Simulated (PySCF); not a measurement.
Ga, charge +3, singlet (a state made from the parent by changing its charge); M062X/aug-cc-pVDZ in PySCF.

The PySCF input:
```python
from pyscf import gto, scf, dft

mol = gto.Mole()
mol.atom = '''
    Ga    0.00000000    0.00000000    0.00000000
'''
mol.basis = 'aug-cc-pvdz'
mol.charge = 3
mol.verbose = 4
mol.build()

mf = dft.RKS(mol)
mf.xc = 'm062x'
mf.kernel()
```

### Question
What does PySCF print? Leave out banner, timings and long lists.

### Answer

```
PySCF version 2.14.0

[INPUT] verbose = 4
[INPUT] num. atoms = 1
[INPUT] num. electrons = 28
[INPUT] charge = 3
[INPUT] spin (= nelec alpha-beta = 2S) = 0
[INPUT] symmetry False subgroup None
[INPUT] Mole.unit = angstrom
[INPUT] Symbol           X                Y                Z      unit          X                Y                Z       unit  Magmom
[INPUT]  1 Ga     0.000000000000   0.000000000000   0.000000000000 AA    0.000000000000   0.000000000000   0.000000000000 Bohr   0.0

nuclear repulsion = 0
number of shells = 9
number of NR pGTOs = 86
number of NR cGTOs = 36
basis = aug-cc-pvdz
ecp = {}

******** <class 'pyscf.dft.rks.RKS'> ********
method = RKS
initial guess = minao
damping factor = 0
level_shift factor = 0
DIIS = <class 'pyscf.scf.diis.CDIIS'>
diis_start_cycle = 1
diis_space = 8
diis_damp = 0
SCF conv_tol = 1e-09
SCF conv_tol_grad = None
SCF max_cycles = 50
direct_scf = True
direct_scf_tol = 1e-13
XC library pyscf.dft.libxc version 7.1.2
    S. Lehtola, C. Steigemann, M. J. T. Oliveira, and M. A. L. Marques,  SoftwareX 7, 1–5 (2018)
XC functionals = m062x
    Y. Zhao and D. G. Truhlar,  Theor. Chem. Acc. 120, 215 (2008)
    Y. Zhao and D. G. Truhlar,  Theor. Chem. Acc. 120, 215 (2008)
radial grids:
    Treutler-Ahlrichs [JCP 102, 346 (1995); DOI:10.1063/1.469408] (M4) radial grids

becke partition: Becke, JCP 88, 2547 (1988); DOI:10.1063/1.454033
pruning grids: <function nwchem_prune>
grids dens level: 3
symmetrized grids: False
atomic radii adjust function: <function treutler_atomic_radii_adjust>
small_rho_cutoff = 0
Set gradient conv threshold to 3.16228e-05
Initial guess from minao.
tot grids = 20904
init E= -1924.20432300023
  HOMO = -0.960879727050373  LUMO = -0.344626718139816  gap/eV = 16.76910
cycle= 1 E= -1922.68385551393  delta_E= 1.52  |g|= 0.234  |ddm|= 1.26
  HOMO = -2.31518961949484  LUMO = -1.22918948336507  gap/eV = 29.55157
cycle= 2 E= -1922.69561690205  delta_E= -0.0118  |g|= 0.0563  |ddm|= 0.202
  HOMO = -2.25385224348709  LUMO = -1.21930202632578  gap/eV = 28.15155
cycle= 3 E= -1922.6960347478  delta_E= -0.000418  |g|= 0.00258  |ddm|= 0.0336
  HOMO = -2.25256697055345  LUMO = -1.21615542509238  gap/eV = 28.20219
cycle= 4 E= -1922.69603566491  delta_E= -9.17e-07  |g|= 3.31e-05  |ddm|= 0.00147
  HOMO = -2.25260481381909  LUMO = -1.21636570378001  gap/eV = 28.19750
cycle= 5 E= -1922.69603566504  delta_E= -1.27e-10  |g|= 7.29e-07  |ddm|= 1.81e-05
  HOMO = -2.25260488493833  LUMO = -1.21636605050758  gap/eV = 28.19749
Extra cycle  E= -1922.69603566504  delta_E= -2.27e-13  |g|= 3.1e-08  |ddm|= 3.3e-07
converged SCF energy = -1922.69603566504
```
